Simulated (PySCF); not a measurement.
## Spin states of SnAt

Unrestricted PBE0; basis Sn cc-pVDZ-PP with ECP28, At cc-pVDZ-PP with ECP60; scalar-relativistic core potentials; PySCF 2.14. Outer shells of the fragments: Sn 4d10 5s2 5p2; At 5d10 6s2 6p5.

Followed along the bond (rough minima from three points):

| 2Ms+1 | unpaired | ⟨S²⟩ at the start | R at minimum (Å) | Te (eV) |
| --- | --- | --- | --- | --- |
| 2 | π ↑ | 0.75 | 2.83 | 0.00 |
| 4 | σ ↑, π ↑↑ | 3.75 | none in the scan | ≤ 2.64 |

Solutions found at the starting distance of 2.775 Å, counted from the lowest of them; the search is not exhaustive and high or unbound solutions are not listed, so other states can lie among these:

| 2Ms+1 | unpaired | term | E (eV) | ⟨S²⟩ | ⟨Lz²⟩ | μ (D) |
| --- | --- | --- | --- | --- | --- | --- |
| 2 | π ↑ | ²Π | 0.00 | 0.75 | 1.01 | -1.81 |
| 2 | σ ↑ | ²Σ⁺ | 2.19 | 0.75 | 0.00 | -2.06 |
| 4 | σ ↑, π ↑↑ | ⁴Σ⁻ | 2.69 | 3.75 | 0.00 | 0.47 |
| 4 | π ↑↑↑ | ⁴Π | 3.11 | 3.76 | 1.00 | 3.72 |
| 2 | σ ↓, π ↑↑ | mixed | 3.21 | 1.76 | 0.00 | 1.08 |
| 2 | σ ↑, π ↑↓ | mixed | 3.27 | 1.76 | 2.01 | 0.90 |
| 2 | π ↑↑↓ | mixed | 3.40 | 1.76 | 3.02 | 3.73 |
| 2 | σ ↑ | mixed | 4.08 | 0.76 | 2.00 | 1.05 |
| 4 | σ ↑↑, π ↑ | ⁴Π | 4.43 | 3.75 | 1.01 | 0.12 |
| 4 | σ ↑, π ↑↑ | mixed | 4.76 | 3.75 | 2.01 | 2.97 |
| 4 | σ ↑, π ↑↑ | mixed | 4.92 | 3.75 | 2.01 | 2.87 |
| 2 | π ↑ | ²Π | 8.47 | 0.79 | 1.00 | 3.43 |

A term symbol is given only where ⟨S²⟩ and ⟨Lz²⟩ are close to those of a pure state; real π, δ and φ orbitals otherwise mix terms. A positive dipole means Sn(−)At(+).

Spin–orbit coupling is left out, which matters for elements this heavy, above all for dissociation energies. Counting both spins, an empty level lies below a filled one in some of these solutions, because spin and occupation are held.

The PySCF run behind this (2 atoms in its input) took 6.8 s (wall time) on one thread (processor not recorded).
